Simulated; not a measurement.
Spin states of TeCl (Cl[Te]). Each multiplicity (2, 4) was relaxed separately, from its own PBE0/def2-TZVP with def2 ECPs geometry; that of the doublet:

```xyz
2

Te    -0.6766    -0.6777    -0.6469
Cl     0.6766     0.6777     0.6469
```

Charge 0. Energies are electronic, without zero-point terms. Only these multiplicities were tried. The multiplicity alone is fixed; the spatial state is the one that the search reached.

### Question
What spin state does frozen-core CCSD(T)/def2-TZVP with def2 ECPs (unrestricted) prefer here?

### Answer
Doublet < quartet. The doublet lies lowest; the quartet follows 29.4 kcal/mol above it.

| state | ΔE (kcal/mol) | <S²> of the reference | point group | bonding | Hessian |
|---|---|---|---|---|---|
| doublet | 0.0 | 0.76 | C∞v | same bonds | minimum |
| quartet | 29.4 | 3.77 | C∞v | same bonds | minimum |

- doublet: Bond lengths (Å): Te1–Cl2 2.325.
- quartet: Bonds (Å): Te1–Cl2 2.635.

Frozen orbitals beyond the core potentials: 9. Spin–orbit coupling is left out, which matters for heavy atoms.
